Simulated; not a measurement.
Reaction (redistribution): `BB[SiH3]` + `C[SiH](F)N[SiH2]O` → `BB[SiH2]O` + `C[SiH](F)N[SiH3]`

Program: an electronic-structure code. Geometries: PBE0-D4/def2-TZVP. ΔE: electronic, gas phase. CCSD(T)/CBS is the MP2 limit (def2-TZVPP, def2-QZVPP) plus CCSD(T) − MP2 in def2-TZVPP, frozen cores. Functionals use def2-TZVPP. B3LYP here is the variant with VWN-RPA as its local correlation; programs differ in this. One conformer a species, not always the lowest. Close contacts that the SMILES don't draw, and that count in the energies: H···B 1.34 Å in `BB[SiH2]O`.

`BB[SiH3]`:

Cartesian coordinates in Å:
```
B 0.543 -1.459 -0.763
B -0.220 -0.046 -0.845
Si -0.290 1.035 0.867
H 1.728 -1.548 -0.930
H -0.021 -2.464 -0.423
H -0.758 0.461 -1.786
H 0.354 2.356 0.622
H -1.719 1.263 1.225
H 0.383 0.401 2.033
```

`C[SiH](F)N[SiH2]O`:

```xyz
14

C     0.231    0.277   -1.854
Si   -0.720    1.120   -0.511
F     0.069    2.461   -0.109
N    -0.864    0.084    0.849
Si    0.148   -1.239    1.298
O     1.739   -0.826    1.338
H    -0.301   -0.605   -2.217
H     1.214   -0.039   -1.494
H     0.383    0.957   -2.696
H    -2.070    1.576   -0.921
H    -1.568    0.333    1.528
H    -0.356   -1.701    2.619
H     0.112   -2.332    0.302
H     1.984   -0.067    1.869
```

`BB[SiH2]O`:

Cartesian coordinates in Å:
```
B 0.228 -0.489 1.297
B -0.036 -1.325 0.125
Si -0.284 0.728 -0.520
O 1.084 1.030 -1.385
H 0.337 0.193 2.249
H -0.899 -1.200 1.149
H -0.300 -2.061 -0.756
H -0.642 1.879 0.351
H -1.391 0.555 -1.490
H 1.903 0.690 -1.021
```

`C[SiH](F)N[SiH3]`:

Cartesian coordinates in Å:
```
C 0.465 -1.430 1.106
Si 0.319 -1.005 -0.688
F -0.964 -1.789 -1.253
N 0.174 0.683 -0.944
Si -0.682 1.886 -0.042
H 1.344 -0.956 1.548
H -0.416 -1.107 1.665
H 0.559 -2.512 1.227
H 1.467 -1.476 -1.500
H 0.548 0.999 -1.829
H -1.769 2.507 -0.845
H 0.225 2.977 0.406
H -1.270 1.222 1.148
```

| level | ΔE (kcal/mol) | difference from CCSD(T)/CBS |
| --- | --- | --- |
| r2SCAN-D4 | 2.1 | -0.4 |
| PBE0-D4 | 1.7 | -0.8 |
| ωB97X-V | 6.0 | 3.5 |
| ωB97M-V | 2.9 | 0.4 |
| B2PLYP | 5.5 | 3.0 |
| r2SCAN | 2.0 | -0.5 |
| PBE0 | 1.7 | -0.8 |
| B3LYP | 7.5 | 5.0 |
| HF/def2-TZVPP | 21.3 | 18.8 |
| MP2/def2-TZVPP | 0.2 | -2.3 |
| SCS-MP2/def2-TZVPP | 4.2 | 1.7 |
| CCSD/def2-TZVPP | 6.7 | 4.2 |
| CCSD(T)/def2-TZVPP | 3.8 | 1.3 |
| HF/def2-QZVPP | 21.0 | 18.5 |
| MP2/def2-QZVPP | -0.7 | -3.2 |
| MP2/CBS(def2) | -1.1 | -3.6 |
| CCSD(T)/CBS | 2.5 | 0 |

Largest T1 diagnostic among the species: 0.015.

From PBE to PBE0 (25 % exact exchange), in def2-TZVPP and without D4, ΔE moves by +1.9 kcal/mol. In def2-TZVPP, CCSD(T) changes the Hartree–Fock value by −17.5 kcal/mol (the triples alone add −2.9 kcal/mol) and MP2 changes it by −21.1 kcal/mol.

CCSD(T)/CBS has its own doubt, a few kJ/mol and more with outer-core shells, so smaller differences from it don't rank the levels.

Wall-clock times of runs on species here (9 to 14 atoms): PBE0-D4/def2-TZVPP single point (4 runs), 1.6 to 3.2 s each on 2 to 4 threads, plus one NVIDIA H100 GPU for one of the runs; wB97X-V/def2-TZVPP single point (4 runs), 3.8 to 8.5 s each on 2 to 4 threads, plus one NVIDIA H100 GPU for one of the runs; B97M-V/def2-TZVPP single point (2 runs), 4.1 to 10 s each on 2 threads; MP2/def2-QZVPP single point (4 runs), 3.9 to 23 s each on 2 to 4 threads, plus one NVIDIA H100 GPU for one of the runs; CCSD(T)/def2-TZVPP single point (4 runs), 4.3 s to 3.6 min each on 2 to 4 threads, plus one NVIDIA H100 GPU for one of the runs; PBE0-D4/def2-TZVP vibrational analysis (2 runs), 47 s to 1.9 min each on 2 threads. They ran on various AMD EPYC, Arm Neoverse and Intel Xeon processors. The hosts and some GPUs were shared, so the times are rough. The program was a development build.
